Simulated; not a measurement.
**Nudged elastic band run: ClFH$_{6}$W**

input.yaml

```yaml
crystal:
  periodic: [false, false, false]
  atoms:
    - { symbol: W, position_ang: [-0.117083, -0.168301, -0.3787] }
    - { symbol: H, position_ang: [-0.240748, 0.339442, 1.212019] }
    - { symbol: H, position_ang: [0.778012, 0.723216, -1.476088] }
    - { symbol: H, position_ang: [1.252833, 0.564192, 0.247094] }
    - { symbol: H, position_ang: [-1.641755, 0.339356, 0.089342] }
    - { symbol: F, position_ang: [0.003747, -1.978494, -0.642602] }
    - { symbol: H, position_ang: [-1.009699, 0.59511, -1.569565] }
    - { symbol: Cl, position_ang: [1.69131, -2.136141, 2.610212] }
    - { symbol: H, position_ang: [1.756183, -1.000878, 3.182386] }
basis:
  gaussian: { orbitals: def2-SVP }
hamiltonian:
  xc: hf
neb:
  order_check: false
  images: 5
  f_tol: 0.03
  max_iterations: 60
  final_atoms:
    - { symbol: W, position_ang: [0.26222383, -0.46390389, -0.49151718] }
    - { symbol: H, position_ang: [-0.20091198, -0.54845958, 3.41347104] }
    - { symbol: H, position_ang: [1.06538681, 0.88289153, 0.03420111] }
    - { symbol: H, position_ang: [0.12501225, 0.84593613, -1.50361638] }
    - { symbol: H, position_ang: [-0.6173921, 0.81293358, 0.06801467] }
    - { symbol: F, position_ang: [-1.21537749, -1.37969815, 0.20101582] }
    - { symbol: H, position_ang: [0.29240802, -0.78349521, -2.14054623] }
    - { symbol: Cl, position_ang: [2.22457114, -1.42211832, 0.26482645] }
    - { symbol: H, position_ang: [0.53687953, -0.66658408, 3.42824871] }
  initial_path:
    images:
      - { positions_ang: [[-0.117083, -0.168301, -0.3787], [-0.240748, 0.339442, 1.212019], [0.778012, 0.723216, -1.476088], [1.252833, 0.564192, 0.247094], [-1.641755, 0.339356, 0.089342], [0.003747, -1.978494, -0.642602], [-1.009699, 0.59511, -1.569565], [1.69131, -2.136141, 2.610212], [1.756183, -1.000878, 3.182386]] }
      - { positions_ang: [[-0.07958967, -0.11099614, -0.25027081], [-0.05697122, 0.29520888, 1.48879339], [1.07746146, 0.38976166, -1.05927627], [0.91812969, 0.94017113, 0.09769103], [-1.65635879, 0.32102873, 0.13917064], [-0.0898606, -1.9231702, -0.35173851], [-0.76196471, 0.34168335, -1.60802911], [1.65233963, -2.09547402, 2.01544805], [1.4696142, -0.88071138, 2.80230958]] }
      - { positions_ang: [[-0.04209633, -0.05369128, -0.12184163], [0.12680557, 0.25097575, 1.76556777], [1.37691092, 0.05630732, -0.64246454], [0.58342638, 1.31615025, -0.05171194], [-1.67096259, 0.30270146, 0.18899929], [-0.18346819, -1.86784639, -0.06087502], [-0.51423042, 0.08825669, -1.64649322], [1.61336926, -2.05480705, 1.42068411], [1.18304541, -0.76054476, 2.42223317]] }
      - { positions_ang: [[-0.004603, 0.00361359, 0.00658756], [0.31058235, 0.20674263, 2.04234216], [1.67636039, -0.27714702, -0.2256528], [0.24872306, 1.69212938, -0.20111491], [-1.68556638, 0.2843742, 0.23882793], [-0.27707579, -1.81252259, 0.22998847], [-0.26649613, -0.16516996, -1.68495732], [1.57439889, -2.01414007, 0.82592016], [0.89647661, -0.64037814, 2.04215675]] }
      - { positions_ang: [[0.08433928, -0.15222557, -0.15944735], [0.14008424, -0.04499144, 2.49938512], [1.47270253, 0.10953249, -0.13903483], [0.20748613, 1.41006496, -0.63528206], [-1.32950829, 0.46056066, 0.18189018], [-0.58984302, -1.66824778, 0.22033092], [-0.08019475, -0.37127838, -1.83682029], [1.79112297, -1.81679949, 0.63888892], [0.77661091, -0.64911345, 2.5041874]] }
      - { positions_ang: [[0.17328155, -0.30806473, -0.32548227], [-0.03041387, -0.29672551, 2.95642808], [1.26904467, 0.49621201, -0.05241686], [0.16624919, 1.12800054, -1.06944922], [-0.9734502, 0.63674712, 0.12495242], [-0.90261026, -1.52397296, 0.21067337], [0.10610663, -0.57738679, -1.98868326], [2.00784705, -1.6194589, 0.45185769], [0.65674522, -0.65784877, 2.96621805]] }
      - { positions_ang: [[0.26222383, -0.46390389, -0.49151718], [-0.20091198, -0.54845958, 3.41347104], [1.06538681, 0.88289153, 0.03420111], [0.12501225, 0.84593613, -1.50361638], [-0.6173921, 0.81293358, 0.06801467], [-1.21537749, -1.37969815, 0.20101582], [0.29240802, -0.78349521, -2.14054623], [2.22457114, -1.42211832, 0.26482645], [0.53687953, -0.66658408, 3.42824871]] }
```

Launched with:

```bash
$ dft run input.yaml --threads 1 --pin off --max-ram 2048MiB --backend cpu --events-out ev --progress --plain --runs-dir out
```

Output, in part (warnings, iteration lines):

```
NEB end point (image 0): max|allowed force component| = 1.353e-2 eV/Å (the criterion of neb.relax_end_points is 1.000e-2)
NEB end point (image 6): max|allowed force component| = 2.682e-2 eV/Å (the criterion of neb.relax_end_points is 1.000e-2)
NEB iter   1: max|band force component| = 1.046e1 eV/Å  barrier→ = 9.7574 eV  barrier← = 10.1867 eV  Δτ_max = 0.2000 Å  (513 SCF iters)
NEB iter   2: max|band force component| = 5.416e0 eV/Å  barrier→ = 5.5830 eV  barrier← = 6.0122 eV  Δτ_max = 0.2000 Å  (256 SCF iters)
NEB iter   3: max|band force component| = 3.395e0 eV/Å  barrier→ = 3.7026 eV  barrier← = 4.1318 eV  Δτ_max = 0.2000 Å  (244 SCF iters)
NEB iter   4: max|band force component| = 1.513e0 eV/Å  barrier→ = 2.2212 eV  barrier← = 2.6504 eV  Δτ_max = 0.1978 Å  (233 SCF iters)
NEB iter   5: max|band force component| = 1.603e0 eV/Å  barrier→ = 1.5095 eV  barrier← = 1.9387 eV  Δτ_max = 0.0993 Å  (232 SCF iters)
NEB iter   6: max|band force component| = 1.109e0 eV/Å  barrier→ = 1.1081 eV  barrier← = 1.5373 eV  Δτ_max = 0.0994 Å  (229 SCF iters)
NEB iter   7: max|band force component| = 7.936e-1 eV/Å  barrier→ = 1.0126 eV  barrier← = 1.4418 eV  Δτ_max = 0.0999 Å  (234 SCF iters)
NEB iter   8: max|band force component| = 8.358e-1 eV/Å  barrier→ = 0.9423 eV  barrier← = 1.3715 eV  Δτ_max = 0.1003 Å  (228 SCF iters)
NEB iter   9: max|band force component| = 1.066e0 eV/Å  barrier→ = 0.9422 eV  barrier← = 1.3714 eV  Δτ_max = 0.1007 Å  (231 SCF iters)
NEB iter  10: max|band force component| = 1.181e0 eV/Å  barrier→ = 0.9900 eV  barrier← = 1.4192 eV  Δτ_max = 0.2000 Å  (229 SCF iters)
NEB iter  11: max|band force component| = 1.254e0 eV/Å  barrier→ = 1.2876 eV  barrier← = 1.7168 eV  Δτ_max = 0.2000 Å  (228 SCF iters)
NEB iter  12: max|band force component| = 7.826e-1 eV/Å  barrier→ = 1.5927 eV  barrier← = 2.0219 eV  Δτ_max = 0.2000 Å  (223 SCF iters)
NEB iter  13: max|band force component| = 1.436e0 eV/Å  barrier→ = 1.8373 eV  barrier← = 2.2665 eV  Δτ_max = 0.1025 Å  (224 SCF iters)
NEB iter  14: max|band force component| = 1.123e0 eV/Å  barrier→ = 1.8176 eV  barrier← = 2.2468 eV  Δτ_max = 0.1001 Å  (227 SCF iters)
NEB iter  15: max|band force component| = 1.105e0 eV/Å  barrier→ = 1.6518 eV  barrier← = 2.0811 eV  Δτ_max = 0.1043 Å  (229 SCF iters)
NEB iter  16: max|band force component| = 1.205e0 eV/Å  barrier→ = 1.4358 eV  barrier← = 1.8650 eV  Δτ_max = 0.1013 Å  (227 SCF iters)
NEB iter  17: max|band force component| = 1.360e0 eV/Å  barrier→ = 1.2295 eV  barrier← = 1.6587 eV  Δτ_max = 0.1005 Å  (230 SCF iters)
NEB iter  18: max|band force component| = 1.237e0 eV/Å  barrier→ = 0.9846 eV  barrier← = 1.4138 eV  Δτ_max = 0.2000 Å  (232 SCF iters)
NEB iter  19: max|band force component| = 1.605e0 eV/Å  barrier→ = 0.7936 eV  barrier← = 1.2228 eV  Δτ_max = 0.1031 Å  (239 SCF iters)
NEB iter  20: max|band force component| = 1.032e0 eV/Å  barrier→ = 0.5369 eV  barrier← = 0.9661 eV  Δτ_max = 0.1016 Å  (230 SCF iters)
NEB iter  21: max|band force component| = 5.316e-1 eV/Å  barrier→ = 0.4861 eV  barrier← = 0.9153 eV  Δτ_max = 0.2000 Å  (231 SCF iters)
NEB iter  22: max|band force component| = 7.307e-1 eV/Å  barrier→ = 0.4341 eV  barrier← = 0.8633 eV  Δτ_max = 0.1006 Å  (224 SCF iters)
NEB iter  23: max|band force component| = 3.856e-1 eV/Å  barrier→ = 0.4593 eV  barrier← = 0.8885 eV  CI = image 1  Δτ_max = 0.2000 Å  (225 SCF iters)
NEB iter  24: max|band force component| = 6.936e-1 eV/Å  barrier→ = 0.5260 eV  barrier← = 0.9552 eV  CI = image 1  Δτ_max = 0.1000 Å  (224 SCF iters)
NEB iter  25: max|band force component| = 9.819e-1 eV/Å  barrier→ = 0.6925 eV  barrier← = 1.1217 eV  CI = image 1  Δτ_max = 0.1002 Å  (231 SCF iters)
NEB iter  26: max|band force component| = 1.277e0 eV/Å  barrier→ = 0.7263 eV  barrier← = 1.1555 eV  CI = image 1  Δτ_max = 0.2000 Å  (217 SCF iters)
NEB iter  27: max|band force component| = 1.604e0 eV/Å  barrier→ = 0.9544 eV  barrier← = 1.3836 eV  CI = image 1  Δτ_max = 0.1930 Å  (215 SCF iters)
NEB iter  28: max|band force component| = 1.680e0 eV/Å  barrier→ = 1.0028 eV  barrier← = 1.4320 eV  CI = image 1  Δτ_max = 0.1947 Å  (220 SCF iters)
NEB iter  29: max|band force component| = 2.441e0 eV/Å  barrier→ = 1.2143 eV  barrier← = 1.6435 eV  CI = image 1  Δτ_max = 0.1945 Å  (216 SCF iters)
NEB iter  30: max|band force component| = 2.293e0 eV/Å  barrier→ = 1.4249 eV  barrier← = 1.8541 eV  CI = image 1  Δτ_max = 0.1973 Å  (235 SCF iters)
NEB iter  31: max|band force component| = 2.700e0 eV/Å  barrier→ = 1.5905 eV  barrier← = 2.0197 eV  CI = image 1  Δτ_max = 0.1972 Å  (235 SCF iters)
NEB iter  32: max|band force component| = 2.949e0 eV/Å  barrier→ = 1.4532 eV  barrier← = 1.8824 eV  CI = image 1  Δτ_max = 0.1975 Å  (233 SCF iters)
NEB iter  33: max|band force component| = 2.770e0 eV/Å  barrier→ = 1.2998 eV  barrier← = 1.7290 eV  CI = image 1  Δτ_max = 0.1999 Å  (229 SCF iters)
NEB iter  34: max|band force component| = 2.777e0 eV/Å  barrier→ = 1.5385 eV  barrier← = 1.9677 eV  CI = image 1  Δτ_max = 0.2000 Å  (228 SCF iters)
NEB iter  35: max|band force component| = 2.821e0 eV/Å  barrier→ = 1.9010 eV  barrier← = 2.3302 eV  CI = image 1  Δτ_max = 0.2000 Å  (217 SCF iters)
NEB iter  36: max|band force component| = 2.537e0 eV/Å  barrier→ = 2.0981 eV  barrier← = 2.5273 eV  CI = image 1  Δτ_max = 0.1976 Å  (238 SCF iters)
NEB iter  37: max|band force component| = 2.368e0 eV/Å  barrier→ = 2.2816 eV  barrier← = 2.7108 eV  CI = image 1  Δτ_max = 0.1954 Å  (243 SCF iters)
NEB iter  38: max|band force component| = 2.157e0 eV/Å  barrier→ = 2.2434 eV  barrier← = 2.6726 eV  CI = image 1  Δτ_max = 0.1937 Å  (242 SCF iters)
NEB iter  39: max|band force component| = 1.920e0 eV/Å  barrier→ = 2.1426 eV  barrier← = 2.5718 eV  CI = image 1  Δτ_max = 0.1931 Å  (244 SCF iters)
NEB iter  40: max|band force component| = 2.190e0 eV/Å  barrier→ = 2.2177 eV  barrier← = 2.6469 eV  CI = image 1  Δτ_max = 0.2000 Å  (258 SCF iters)
NEB iter  41: max|band force component| = 3.476e0 eV/Å  barrier→ = 2.1955 eV  barrier← = 2.6248 eV  CI = image 1  Δτ_max = 0.1967 Å  (258 SCF iters)
NEB iter  42: max|band force component| = 4.381e0 eV/Å  barrier→ = 1.9544 eV  barrier← = 2.3836 eV  CI = image 1  Δτ_max = 0.2000 Å  (274 SCF iters)
NEB iter  43: max|band force component| = 4.585e0 eV/Å  barrier→ = 1.6361 eV  barrier← = 2.0653 eV  CI = image 1  Δτ_max = 0.2000 Å  (294 SCF iters)
NEB iter  44: max|band force component| = 5.765e0 eV/Å  barrier→ = 1.3398 eV  barrier← = 1.7690 eV  CI = image 2  Δτ_max = 0.1922 Å  (280 SCF iters)
NEB iter  45: max|band force component| = 4.746e0 eV/Å  barrier→ = 1.4519 eV  barrier← = 1.8811 eV  CI = image 2  Δτ_max = 0.1954 Å  (271 SCF iters)
NEB iter  46: max|band force component| = 4.150e0 eV/Å  barrier→ = 1.5688 eV  barrier← = 1.9980 eV  CI = image 2  Δτ_max = 0.1958 Å  (254 SCF iters)
NEB iter  47: max|band force component| = 3.252e0 eV/Å  barrier→ = 1.8748 eV  barrier← = 2.3040 eV  CI = image 2  Δτ_max = 0.2000 Å  (260 SCF iters)
NEB iter  48: max|band force component| = 2.517e0 eV/Å  barrier→ = 1.8192 eV  barrier← = 2.2485 eV  CI = image 2  Δτ_max = 0.2000 Å  (269 SCF iters)
NEB iter  49: max|band force component| = 1.607e0 eV/Å  barrier→ = 1.9720 eV  barrier← = 2.4012 eV  CI = image 2  Δτ_max = 0.2000 Å  (269 SCF iters)
NEB iter  50: max|band force component| = 1.657e0 eV/Å  barrier→ = 1.8467 eV  barrier← = 2.2759 eV  CI = image 2  Δτ_max = 0.2000 Å  (248 SCF iters)
NEB iter  51: max|band force component| = 1.333e0 eV/Å  barrier→ = 1.8088 eV  barrier← = 2.2380 eV  CI = image 2  Δτ_max = 0.2000 Å  (258 SCF iters)
NEB iter  52: max|band force component| = 1.444e0 eV/Å  barrier→ = 1.4942 eV  barrier← = 1.9234 eV  CI = image 2  Δτ_max = 0.1000 Å  (238 SCF iters)
NEB iter  53: max|band force component| = 1.313e0 eV/Å  barrier→ = 1.4158 eV  barrier← = 1.8450 eV  CI = image 2  Δτ_max = 0.2000 Å  (264 SCF iters)
NEB iter  54: max|band force component| = 8.964e-1 eV/Å  barrier→ = 1.2562 eV  barrier← = 1.6854 eV  CI = image 2  Δτ_max = 0.2000 Å  (239 SCF iters)
NEB iter  55: max|band force component| = 8.968e-1 eV/Å  barrier→ = 1.1636 eV  barrier← = 1.5928 eV  CI = image 2  Δτ_max = 0.2000 Å  (253 SCF iters)
NEB iter  56: max|band force component| = 8.263e-1 eV/Å  barrier→ = 1.0926 eV  barrier← = 1.5218 eV  CI = image 2  Δτ_max = 0.2000 Å  (247 SCF iters)
NEB iter  57: max|band force component| = 4.110e-1 eV/Å  barrier→ = 1.0406 eV  barrier← = 1.4698 eV  CI = image 2  Δτ_max = 0.1994 Å  (263 SCF iters)
NEB iter  58: max|band force component| = 5.318e-1 eV/Å  barrier→ = 1.0117 eV  barrier← = 1.4409 eV  CI = image 2  Δτ_max = 0.2000 Å  (260 SCF iters)
NEB iter  59: max|band force component| = 7.385e-1 eV/Å  barrier→ = 1.0002 eV  barrier← = 1.4294 eV  CI = image 2  Δτ_max = 0.0993 Å  (246 SCF iters)
NEB iter  60: max|band force component| = 1.395e0 eV/Å  barrier→ = 0.9989 eV  barrier← = 1.4282 eV  CI = image 2  Δτ_max = 0.0499 Å  (278 SCF iters)
Error: NEB band did not converge after 60 iterations: max|band force component| = 1.39e0 eV/Å (threshold 3.0e-2); raise `neb.max_iterations` in a new run, which can start from the last band evaluated (`neb.initial_path`, with `crystal.atoms` and `neb.final_atoms` set to its first and last images), …
```

It did not converge within its limit. The band didn't meet its force threshold, so its energies are provisional: the largest band force was still 1.39 eV/Å, and over the last iterations the top moved between 1.00 and 1.01 eV. Neighbouring images lie up to 4.2 Å apart, so the band is torn or far too coarse. The orbitals stay closed-shell, which can raise the energy where a bond breaks towards radicals; this wasn't checked here.

Final band (atoms are numbered from 1 in the order of the input):

```
image  path coordinate (Å)  energy (kJ/mol)  W1–H2 (Å)  Cl8–H9 (Å)  W1–Cl8 (Å)
    0                 0.00              0.0       1.67        1.27        4.01
    1                 4.22             58.6       1.70        1.27        5.84
    2                 8.44             96.4       1.70        1.28        2.90
    3                11.10             62.7       2.22        2.29        2.44
    4                13.75            -41.1       4.47        3.59        2.31
    5                16.40            -41.3       5.01        3.46        2.31
    6                19.05            -41.4       3.93        3.66        2.31
```

The run took 8.8 min on 1 thread of Arm Neoverse V2, with other jobs on the host, peak memory 0.22 GiB.
